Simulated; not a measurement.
The silicon ion Si4+, 10 electrons, occupied as [He] 2s1.75 2p6 3s0.25 (fractional occupations, a model configuration). Calculated with a radial shooting solver on a logarithmic mesh with Libxc functionals: non-relativistic Kohn-Sham, PBEsol, spin-polarised, spherical densities, point nucleus; open shells are filled with parallel spins first.

Local quantities along the radius. ELF = 1/(1 + alpha^2) is the electron localisation function; alpha = (tau - tau_W)/tau_unif compares the Pauli kinetic energy density with that of the uniform gas (summed over spins).

```
   r/bohr * ELF (the largest magnitude, 1, reaches the edge; | marks zero)
 0.007247 |                                                      *
  0.00914 |                                                      *
  0.01153 |                                                      *
  0.01454 |                                                      *
  0.01833 |                                                      *
   0.0233 |                                                      *
  0.02939 |                                                      *
  0.03706 |                                                      *
  0.04674 |                                                      *
  0.05895 |                                                      *
  0.07494 |                                                     *
   0.0945 |                                                  *
   0.1192 |                                        *
   0.1503 |                    *
   0.1911 |           *
    0.241 |                *
   0.3039 |                               *
   0.3832 |                                          *
   0.4833 |                                              *
   0.6144 |                                              *
   0.7748 |                                         *
   0.9771 |                        *
    1.232 |    *
    1.554 |  *
    1.976 |                  *
    2.491 |                                                 *
    3.142 |                                                      *
    3.963 |                                                      *
```

On this mesh the ELF has minima near r = 0.19, 1.4 bohr, which separate the shells, and maxima near 0.54 (0.86).

The run behind this needed 0.11 s of wall time on one thread (processor not recorded).
